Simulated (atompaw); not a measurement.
Pseudopotential generation for vanadium: PAW (atompaw), LDA (PW92), scalar-relativistic.

The input file (atompaw 4.2.0.5):

```
V 23
LDA-PW scalarrelativistic loggrid 1500 logderivrange -7 5 301
4 4 3 0 0 0
4 0 1.5
4 1 0
3 2 3
0 0 0
c
c
v
v
c
v
v
v
2
1.85 1.35 1.45 1.35
n
n
y
-0.2
n
custom rrkj vanderbiltortho besselshape
3 0.5 troulliermartins
1.30
1.45
1.45
1.85
1.30
1.85
PWSCFOUT
UPFDX 0.0125d0 UPFXMIN -7.d0 UPFZMESH 23.d0
END
```

Command:

```bash
atompaw < V.input > V.log
```

The program printed (summary file):

```
[... start of the log left out ...]
   Valence                  :     -209.21713686506405

 PAW parameters:
       lmax =            2
         rc =    1.8551136906029022
        irc =         1042
   rc_shape =    1.3574220562158261
    rc_vloc =    1.4496888550740576
    rc_core =    1.3574220562158261
   Vloc: Norm-conserving Troullier-Martins with l= 3;e=   5.0000E-01
   Projector type: RRKJ pseudization + Vanderbilt ortho.
   Bessel compensation charge shape zeroed at   1.3574E+00

 Number of basis functions     6
 No.   n  nodes  l      Energy         Cp coeff         Occ
  1    3    2    0   -0.5401377E+01 -0.1196314E+02  0.2000000E+01
  2    4    3    0   -0.5806974E+00 -0.7248417E+02  0.1500000E+01
  3    3    1    1   -0.3500004E+01 -0.1231731E+01  0.6000000E+01
  4    4    2    1   -0.3048788E+00 -0.2225990E+01  0.0000000E+00
  5    3    0    2   -0.6601528E+00 -0.4974523E+01  0.3000000E+01
  6  999    1    2   -0.2000000E+00 -0.4364032E+00  0.0000000E+00

 Eigenvalues of overlap operator (in the basis of projectors):
    1       -2.70830639E+00
    2       -4.71064519E-02
    3        1.37558858E-01
    4        2.46083624E+01
    5        1.48540535E+02
    6        5.92218962E+02

The overlap operator has at least one negative eigenvalue!
It might be not positive definite...
Program is stopping.
This probably means that your projectors are too similar
or that your PAW basis is incomplete.
Advice: try to change your input parameters (f.i. : reference energies).
```

The run stopped because the overlap operator built from these waves and projectors is not positive definite.

The run took about 3.7 s on one core of a shared server CPU.
